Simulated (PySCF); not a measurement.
PySCF input (TPSSh/def2-TZVPD):

```python
from pyscf import gto, scf, dft

mol = gto.M(
    atom='''
    Ga    0.45287294    0.06708787    0.00156405
    F    -0.93575684    0.95768398   -0.92251870
    F    -0.62413884   -1.18876443    0.91713142
    ''',
    basis='def2-tzvpd',
    charge=-1,
    spin=0,
    verbose=4,
)

mf = dft.RKS(mol, xc='tpssh').density_fit(auxbasis='def2-universal-jkfit')
mf.grids.level = 3
mf.conv_tol = 1e-9
mf.max_cycle = 100
mf.max_memory = 1500
mf.kernel()
if not mf.converged:
    mf = mf.newton()
    mf.kernel(mf.make_rdm1())
mf.analyze()
```

Output:

```
PySCF version 2.14.0

[INPUT] verbose = 4
[INPUT] num. atoms = 3
[INPUT] num. electrons = 50
[INPUT] charge = -1
[INPUT] spin (= nelec alpha-beta = 2S) = 0
[INPUT] symmetry False subgroup None
[INPUT] Mole.unit = angstrom
[INPUT] Symbol           X                Y                Z      unit          X                Y                Z       unit  Magmom
[INPUT]  1 Ga     0.452872940000   0.067087870000   0.001564050000 AA    0.855805825827   0.126777700580   0.002955626145 Bohr   0.0
[INPUT]  2 F     -0.935756840000   0.957683980000  -0.922518700000 AA   -1.768324146788   1.809760436083  -1.743307687790 Bohr   0.0
[INPUT]  3 F     -0.624138840000  -1.188764430000   0.917131420000 AA   -1.179451471304  -2.246439199325   1.733127204033 Bohr   0.0

nuclear repulsion = 171.232728520772
number of shells = 46
number of NR pGTOs = 216
number of NR cGTOs = 134
basis = def2-tzvpd
ecp = {}

******** <class 'pyscf.df.df_jk.DFRKS'> ********
method = DFRKS
initial guess = minao
damping factor = 0
level_shift factor = 0
DIIS = <class 'pyscf.scf.diis.CDIIS'>
diis_start_cycle = 1
diis_space = 8
diis_damp = 0
SCF conv_tol = 1e-09
SCF conv_tol_grad = None
SCF max_cycles = 100
direct_scf = False
XC library pyscf.dft.libxc version 7.1.2
    S. Lehtola, C. Steigemann, M. J. T. Oliveira, and M. A. L. Marques,  SoftwareX 7, 1–5 (2018)
XC functionals = tpssh
    V. N. Staroverov, G. E. Scuseria, J. Tao, and J. P. Perdew,  J. Chem. Phys. 119, 12129 (2003)
radial grids:
    Treutler-Ahlrichs [JCP 102, 346 (1995); DOI:10.1063/1.469408] (M4) radial grids

becke partition: Becke, JCP 88, 2547 (1988); DOI:10.1063/1.454033
pruning grids: <function nwchem_prune>
grids dens level: 3
symmetrized grids: False
atomic radii adjust function: <function treutler_atomic_radii_adjust>
small_rho_cutoff = 0
Set gradient conv threshold to 3.16228e-05
Initial guess from minao.
tot grids = 49432
******** <class 'pyscf.df.df.DF'> ********
auxbasis = def2-universal-jkfit
init E= -2124.01770345432
  HOMO = -0.235112422061519  LUMO = -0.0583569617148234  gap/eV = 4.80976
cycle= 1 E= -2124.50866173844  delta_E= -0.491  |g|= 1.28  |ddm|= 1.22
  HOMO = 0.123099483287905  LUMO = 0.167838200064288  gap/eV = 1.21740
cycle= 2 E= -2122.34268685188  delta_E= 2.17  |g|=  3.7  |ddm|=  2.8
  HOMO = -0.0176046698960661  LUMO = 0.139338111016169  gap/eV = 4.27063
cycle= 3 E= -2124.7292223851  delta_E= -2.39  |g|= 0.415  |ddm|= 2.37
  HOMO = -0.0123971242332459  LUMO = 0.139435122910348  gap/eV = 4.13157
[...]
cycle= 11 E= -2124.7489288837  delta_E= -2.27e-10  |g|= 3.45e-06  |ddm|= 4.72e-05
  HOMO = -0.0182567506201181  LUMO = 0.136846779921062  gap/eV = 4.22058
Extra cycle  E= -2124.74892888371  delta_E= -8.19e-12  |g|= 4.09e-06  |ddm|= 1.03e-05
converged SCF energy = -2124.74892888371
**** SCF Summaries ****
Total Energy =                       -2124.748928883706412
Nuclear Repulsion Energy =             171.232728520771587
One-electron Energy =                -3317.323460731714022
Two-electron Energy =                 1021.341803327235993
Two-electron Coulomb Energy =         1117.527858468766681
DFT Exchange-Correlation Energy =      -96.186055141530673
HOMO-LUMO gap [eV] =                     4.220582042620906
**** MO energy ****
MO #1   energy= -372.063948881816  occ= 2
MO #2   energy= -45.4976415179965  occ= 2
MO #3   energy= -40.2225233314986  occ= 2
MO #4   energy= -40.2202446195584  occ= 2
MO #5   energy= -40.2197959996419  occ= 2
MO #6   energy= -24.3194891784082  occ= 2
MO #7   energy= -24.3194749621107  occ= 2
MO #8   energy= -5.20382817735461  occ= 2
MO #9   energy= -3.48633841111308  occ= 2
MO #10  energy= -3.48046978777929  occ= 2
MO #11  energy= -3.47852884171698  occ= 2
MO #12  energy= -0.861780469750532 occ= 2
MO #13  energy= -0.856808146169694 occ= 2
MO #14  energy= -0.550147146949417 occ= 2
MO #15  energy= -0.549818151916901 occ= 2
MO #16  energy= -0.547928591387912 occ= 2
MO #17  energy= -0.543617671942818 occ= 2
MO #18  energy= -0.54224754138034  occ= 2
MO #19  energy= -0.21425607121688  occ= 2
MO #20  energy= -0.153354100610707 occ= 2
MO #21  energy= -0.137056598790867 occ= 2
MO #22  energy= -0.135926968763071 occ= 2
MO #23  energy= -0.123686464842643 occ= 2
MO #24  energy= -0.114450382392319 occ= 2
MO #25  energy= -0.0182567506201181 occ= 2
MO #26  energy= 0.136846779921062  occ= 0
MO #27  energy= 0.161425968063376  occ= 0
MO #28  energy= 0.171579177140074  occ= 0
MO #29  energy= 0.176918120729691  occ= 0
MO #30  energy= 0.212560061117396  occ= 0
MO #31  energy= 0.213046221227723  occ= 0
MO #32  energy= 0.220364091105337  occ= 0
MO #33  energy= 0.223926839294559  occ= 0
MO #34  energy= 0.232096975671661  occ= 0
MO #35  energy= 0.271946131519644  occ= 0
MO #36  energy= 0.284714837205777  occ= 0
MO #37  energy= 0.299273687676276  occ= 0
MO #38  energy= 0.312194104828066  occ= 0
MO #39  energy= 0.315082546505581  occ= 0
MO #40  energy= 0.323098511196883  occ= 0
MO #41  energy= 0.435840121199343  occ= 0
MO #42  energy= 0.457440184059365  occ= 0
MO #43  energy= 0.469642323171571  occ= 0
MO #44  energy= 0.47302775841246   occ= 0
MO #45  energy= 0.480037945028077  occ= 0
MO #46  energy= 0.485957960960926  occ= 0
MO #47  energy= 0.497898445472402  occ= 0
MO #48  energy= 0.504276594749157  occ= 0
MO #49  energy= 0.509833427107138  occ= 0
MO #50  energy= 0.621638295127271  occ= 0
MO #51  energy= 0.641531113019405  occ= 0
MO #52  energy= 0.651905313485396  occ= 0
MO #53  energy= 0.701453142664998  occ= 0
MO #54  energy= 0.751779673051389  occ= 0
MO #55  energy= 0.788754807929694  occ= 0
MO #56  energy= 0.821813970637688  occ= 0
MO #57  energy= 0.824625117136906  occ= 0
MO #58  energy= 0.826474433640457  occ= 0
MO #59  energy= 0.835995308475637  occ= 0
MO #60  energy= 0.872147989109938  occ= 0
MO #61  energy= 0.882391354217917  occ= 0
MO #62  energy= 0.975310214391386  occ= 0
MO #63  energy= 0.996167034648147  occ= 0
MO #64  energy= 1.01322688008442   occ= 0
MO #65  energy= 1.10415079050333   occ= 0
MO #66  energy= 1.11831574341947   occ= 0
MO #67  energy= 1.12478533602332   occ= 0
MO #68  energy= 1.13070550006371   occ= 0
MO #69  energy= 1.16514397344166   occ= 0
MO #70  energy= 1.17559997951003   occ= 0
MO #71  energy= 1.23740742193142   occ= 0
MO #72  energy= 1.25387179976924   occ= 0
MO #73  energy= 1.26933525172731   occ= 0
MO #74  energy= 1.30343389877132   occ= 0
MO #75  energy= 1.35983096910667   occ= 0
MO #76  energy= 1.3709880853229    occ= 0
MO #77  energy= 1.39748712450253   occ= 0
MO #78  energy= 1.47942464140575   occ= 0
MO #79  energy= 1.49237648503755   occ= 0
MO #80  energy= 1.54968810767638   occ= 0
MO #81  energy= 1.55994972867304   occ= 0
MO #82  energy= 2.45263710965356   occ= 0
MO #83  energy= 2.45280455032543   occ= 0
MO #84  energy= 2.46980227529523   occ= 0
MO #85  energy= 2.49033342224969   occ= 0
MO #86  energy= 2.514490142238     occ= 0
MO #87  energy= 2.52280581829576   occ= 0
MO #88  energy= 2.53850362377244   occ= 0
MO #89  energy= 2.54207728973491   occ= 0
MO #90  energy= 2.57214651798901   occ= 0
MO #91  energy= 2.61960100271091   occ= 0
MO #92  energy= 2.62054551631698   occ= 0
MO #93  energy= 2.66829118524354   occ= 0
MO #94  energy= 2.75601511861366   occ= 0
MO #95  energy= 2.78632698971741   occ= 0
MO #96  energy= 2.89523382006865   occ= 0
MO #97  energy= 3.47399943495061   occ= 0
MO #98  energy= 3.58520185618805   occ= 0
MO #99  energy= 3.59931482468659   occ= 0
MO #100 energy= 3.61320424864583   occ= 0
MO #101 energy= 3.62211246896617   occ= 0
MO #102 energy= 3.728983689408     occ= 0
MO #103 energy= 3.84707576082749   occ= 0
MO #104 energy= 3.89226044955856   occ= 0
MO #105 energy= 4.30459084544743   occ= 0
MO #106 energy= 4.36271406336067   occ= 0
MO #107 energy= 4.60695467009896   occ= 0
[...]
```
